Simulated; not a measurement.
Gas-phase electronic energies from the program, PBE0-D4/def2-TZVP geometries. CCSD(T)/CBS is the MP2 limit (def2-TZVPP, def2-QZVPP) plus CCSD(T) − MP2 in def2-TZVPP, frozen cores. DFT in def2-TZVPP. Each species was taken in one conformer, which may not be the lowest.

Reaction (formal exchange of groups at the Al–O bond): `[CH3][Al]([CH3])[OH]` + `CC(C)(C)[CH2][AlH][Cl]` → `[CH3][Al]([CH3])[AlH][Cl]` + `CC(C)(C)CO`

```csv
level,ΔE (kcal/mol)
PBE-D4,48.0
r2SCAN,52.6
HF/def2-TZVPP,48.5
MP2/def2-TZVPP,56.1
CCSD/def2-TZVPP,51.0
HF/def2-QZVPP,48.9
MP2/CBS(def2),57.2
CCSD/CBS(def2),52.1
```

What does CCSD(T)/CBS give? (An estimate is asked.)

Computed: +52.4 kcal/mol. The listed levels differ from it by -4.4, 0.2, -3.9, 3.7, -1.4, -3.5, 4.8, -0.3 kcal/mol.

Largest T1 diagnostic among the species: 0.011.

In def2-TZVPP, CCSD(T) changes the Hartree–Fock value by +2.8 kcal/mol (the triples alone add +0.3 kcal/mol) and MP2 changes it by +7.6 kcal/mol. The D4 term adds +1.7 kcal/mol with B3LYP and +0.9 kcal/mol with PBE0; it sums over pairs of atoms, weighted by their polarisabilities, and B3LYP, whose exchange is more repulsive, gets the larger term.

B3LYP here is the variant with VWN-RPA as its local correlation; programs differ in this.

CCSD(T)/CBS has its own doubt, a few kJ/mol and more with outer-core shells, so smaller differences from it don't rank the levels.

Wall-clock times of runs on species here (11 to 19 atoms): PBE-D4/def2-TZVPP single point (4 runs), 3.2 to 13 s each on 2 to 4 threads, plus one NVIDIA H100 GPU for 2 of the runs; PBE0-D4/def2-TZVP vibrational analysis, 4.7 min on 2 threads. They ran on AMD EPYC 7R13 or Arm Neoverse N1 (where recorded). Some hosts and some GPUs were shared, so the times are rough. The program was a development build.
